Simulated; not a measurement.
Values are calculated unless marked as measured or tabulated.
Exchange energies: the exact (Fock) value of the Kohn-Sham orbitals and density-functional approximations, as 100 (|E| - |E exact|)/|E exact|, negative where the magnitude is too small. Species: C2+ [He] 2s2; Cd [Kr] 4d10 5s2; Lr3+ [Rn] 5f14; Bh [Rn] 5f14 6d5 7s2; Si3+ [Ne] 3s1. Code: a radial shooting solver on a logarithmic mesh with Libxc functionals. Model: non-relativistic Kohn-Sham, exchange-only PBE, spin-polarised, spherical densities, point nucleus. Every spin shell is full or empty, so the densities are truly spherical. Functionals are evaluated on that one density, not self-consistently.

functional,C2+,Cd,Lr3+,Bh,Si3+
exact (hartree),-4.30142,-148.722,-519.278,-552.998,-19.4682
LDA,-12.83,-4.89,-3.36,-3.33,-8.43
B88,-0.14,+0.07,+0.08,+0.05,+0.02
revPBE,+0.29,-0.24,-0.24,-0.27,-0.07
RPBE,+0.63,-0.19,-0.21,-0.24,+0.09
OPTX,0.00,+1.22,+2.22,+2.23,+0.01
B86b,-0.07,+0.04,0.00,-0.03,+0.10
G96,-0.14,+0.38,+0.50,+0.47,+0.11
TPSS,+0.51,-0.23,-0.46,-0.50,+0.29
revTPSS,+0.30,-0.87,-0.86,-0.88,-0.35

Time and hardware: 5 timed runs behind this took 0.07 to 0.35 s of wall time each (median 0.21 s), on one thread of Arm Neoverse V2. The hosts were shared with other jobs, which can slow a run.
